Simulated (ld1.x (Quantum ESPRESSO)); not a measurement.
**Logarithmic derivatives: manganese (Mn), PAW**

```json
{
 "Element": "Mn",
 "Generator": "ld1.x (Quantum ESPRESSO) 7.5",
 "Type": "PAW",
 "Functional": "PBE",
 "Relativity": "fully relativistic",
 "Frozen core": "[Ne]",
 "Valence charge": "15",
 "Reference configuration": "3s2 3p6 3d5 4s1.75 4p0.25",
 "Partial waves": "3s (bound): rcut 1.40, rcutus 1.60 bohr; 4s (bound): rcut 1.40, rcutus 1.60 bohr; 3p (bound): rcut 1.40, rcutus 1.55 bohr; 4p (bound): rcut 1.40, rcutus 1.55 bohr; 3d (bound): rcut 1.75, rcutus 1.90 bohr; 3d channel at 0.05 Ry: rcut 1.75, rcutus 1.90 bohr",
 "Local potential": "all-electron potential smoothed inside 1.25 bohr (lloc = -1)",
 "Core correction": "Bessel-smoothed model core inside 1.25 bohr",
 "Augmentation charge": "BESSEL, radius 1.55 bohr"
}
```

Open shells are filled in proportion to 2j + 1 (rel_dist='average').

The phase is arctan(r·u′/u) with u = r·R(r), unwrapped; energies in Ry, scanned from -8 to 5 Ry. A pole is an energy at which the radial function vanishes at the test radius. The pseudo phase is shifted by a multiple of π to meet the all-electron one at the reference energy, and phase errors are pseudo minus all-electron; the curves can meet again beyond the range given. Levels narrower than the energy grid can be missing from the lists of poles.

```csv
channel,radius (bohr),reference energy (Ry),"poles, all-electron","poles, pseudo",unbroken range about the reference energy with phases within 0.05 rad,phase error 1 Ry above the reference energy (rad)
s,2.04,-0.40,"-6.26, 4.80","-6.26, 4.89",the whole range,+0.001
p1/2,2.04,-0.12,-3.96,"-4.84, -3.98, 1.59",-4.2 to 0.4,-0.410
p3/2,2.04,-0.12,-3.86,"-3.46, 1.40",-2.1 to 0.4,-0.672
d3/2,2.04,-0.53,-0.09,-0.09,below 3.2,+0.000
d5/2,2.04,-0.52,-0.08,-0.08,below 3.2,+0.000
```

The ghost test of this file was not conclusive.

Phases in the p3/2 channel:

```csv
E (Ry),all-electron,pseudo
-8.00,1.382,1.390
-7.76,1.378,1.387
-7.52,1.374,1.384
-7.28,1.370,1.380
-7.04,1.365,1.377
-6.80,1.360,1.373
-6.56,1.354,1.369
-6.32,1.347,1.365
-6.08,1.340,1.360
-5.84,1.331,1.354
-5.60,1.320,1.348
-5.36,1.307,1.340
-5.12,1.289,1.330
-4.88,1.262,1.315
-4.64,1.214,1.288
-4.40,1.091,1.217
-4.16,0.120,0.564
-3.92,-1.508,-1.481
-3.68,-1.673,-1.502
-3.44,-1.732,-2.822
-3.20,-1.765,-1.970
-2.96,-1.790,-1.907
-2.72,-1.810,-1.894
-2.48,-1.829,-1.894
-2.24,-1.847,-1.900
-2.00,-1.866,-1.910
-1.76,-1.886,-1.923
-1.52,-1.908,-1.939
-1.28,-1.933,-1.958
-1.04,-1.961,-1.980
-0.80,-1.994,-2.007
-0.56,-2.034,-2.041
-0.32,-2.082,-2.084
-0.08,-2.142,-2.142
0.16,-2.218,-2.226
0.40,-2.319,-2.364
0.64,-2.455,-2.639
0.88,-2.640,-3.297
1.12,-2.886,-4.212
1.36,-3.187,-4.666
1.60,-3.500,-4.883
1.84,-3.772,-5.024
2.08,-3.981,-5.139
2.32,-4.136,-5.251
2.56,-4.250,-5.372
2.80,-4.335,-5.512
3.04,-4.402,-5.679
3.28,-4.454,-5.880
3.52,-4.497,-6.111
3.76,-4.532,-6.356
4.00,-4.562,-6.592
4.24,-4.587,-6.798
4.48,-4.610,-6.968
4.72,-4.630,-7.103
4.96,-4.647,-7.209
```

Time and hardware: the run behind this needed 1.9 s of wall time on one thread (processor not recorded).
